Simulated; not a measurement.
Reaction (ligand exchange at a Ga–N bond): `OB[NH][GaH2]` + `CCO` → `CC[O][GaH2]` + `NBO`

Program: an electronic-structure code. Geometries: PBE0-D4/def2-TZVP. ΔE: electronic, gas phase. CBS: MP2 limit from def2 TZ/QZ plus the TZ coupled-cluster correction, frozen cores. This one scheme is used for every species. Functionals use def2-TZVPP. B3LYP here is the variant with VWN-RPA as its local correlation; programs differ in this. HSE06 is defined as in plane-wave codes. For Ga outer-core shells are correlated without core-valence functions, which leaves a few kJ/mol of doubt a bond. Scalar relativity is left out up to krypton. Each species was taken in one conformer, which may not be the lowest. Close contacts that the SMILES don't draw, and that count in the energies: Ga···O 2.21 Å in `OB[NH][GaH2]`.

```
             level  ΔE (kcal/mol)  difference from CCSD(T)/CBS
        r2SCAN0-D4           -5.6                         -0.2
           ωB97X-V           -6.2                         -0.8
           ωB97M-V           -5.7                         -0.3
             B3LYP           -8.5                         -3.1
             HSE06           -6.2                         -0.8
             BHLYP           -7.0                         -1.6
RPA@PBE/def2-TZVPP           -4.9                          0.5
       HF/def2-SVP           -5.9                         -0.5
      MP2/def2-SVP           -5.9                         -0.5
CCSD(T)/def2-TZVPP           -4.9                          0.5
       CCSD(T)/CBS           -5.4                            0
```

Largest T1 diagnostic among the species: 0.014.

From PBE to PBE0 (25 % exact exchange), in def2-TZVPP and without D4, ΔE moves by +1.8 kcal/mol. In def2-TZVPP, CCSD(T) changes the Hartree–Fock value by +1.6 kcal/mol (the triples alone add +0.1 kcal/mol) and MP2 changes it by +1.5 kcal/mol. Leaving LDA and LC-ωPBE aside and taking each functional with its dispersion term where it has one, the values, not all of them listed here, spread over 5.1 kcal/mol, from BLYP-D4 to PBE-QIDH. LDA lies +1.8 kcal/mol from PBE without D4.

CCSD(T)/CBS has its own doubt, a few kJ/mol and more with outer-core shells, so smaller differences from it don't rank the levels.

Wall-clock times of runs on species here (7 to 11 atoms): BLYP-D4/def2-TZVPP single point (4 runs), 1.4 to 3 s each; LC-wPBE/def2-TZVPP single point (3 runs), 1.6 to 3.2 s each; CCSD(T)/def2-SVP single point (4 runs), 1.8 to 7 s each; B97M-V/def2-TZVPP single point (4 runs), 3.8 to 12 s each; PBE0-D4/def2-TZVP relaxation (4 runs), 14 to 44 s each; PBE0-D4/def2-TZVP vibrational analysis (4 runs), 62 s to 2.6 min each. They ran on 2 to 4 threads of Arm Neoverse V2 (where recorded). Some hosts were shared with other jobs. The program was a development build.
